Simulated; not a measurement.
Dispersion coefficients C6 (hartree bohr^6) between ground-configuration atoms and ions, from the Casimir-Polder integral (3/pi) of alpha_A(iw) alpha_B(iw). Calculated with a radial shooting solver on a logarithmic mesh with Libxc functionals: non-relativistic Kohn-Sham, LB94 model potential, spin-polarised, spherical densities, point nucleus; open shells are filled with parallel spins first (spin-orbit coupling, left out, can overturn this in heavy ions). Response by self-consistent Sternheimer equations with the Hartree and adiabatic LDA kernel. For heavy and open-shell atoms this level of theory can miss by tens of per cent.

| C6 | Mn3+ | B+ | Se | Xe+ | Ca+ | Mn2+ | Sc3+ |
|---|---|---|---|---|---|---|---|
| Mn3+ | 4.945 |  |  |  |  |  |  |
| B+ | 8.914 | 28.86 |  |  |  |  |  |
| Se | 26.14 | 75.59 | 202.8 |  |  |  |  |
| Xe+ | 25.13 | 63.97 | 176.2 | 157.5 |  |  |  |
| Ca+ | 27.08 | 99.34 | 250.1 | 203.8 | 384.2 |  |  |
| Mn2+ | 7.189 | 14.66 | 41.96 | 39.28 | 45.42 | 10.70 |  |
| Sc3+ | 5.389 | 10.07 | 29.43 | 28.15 | 30.48 | 7.910 | 5.923 |

Static polarisabilities (bohr^3): Mn3+ ([Ar] 3d4) 1.964, B+ ([He] 2s2) 10.93, Se ([Ar] 3d10 4s2 4p4) 24.92, Xe+ ([Kr] 4d10 5s2 5p5) 18.18, Ca+ ([Ar] 4s1) 59.53, Mn2+ ([Ar] 3d5) 3.608, Sc3+ ([Ar]) 2.212. The combination rule 2 Ca Cb / ((alpha_b/alpha_a) Ca + (alpha_a/alpha_b) Cb) gives 97.39 for Ca+-B+, against 99.34 from the integral.

Cost: 7 timed runs behind this needed 0.15 to 1.3 s of wall time each (median 0.54 s), on one thread (processor not recorded).
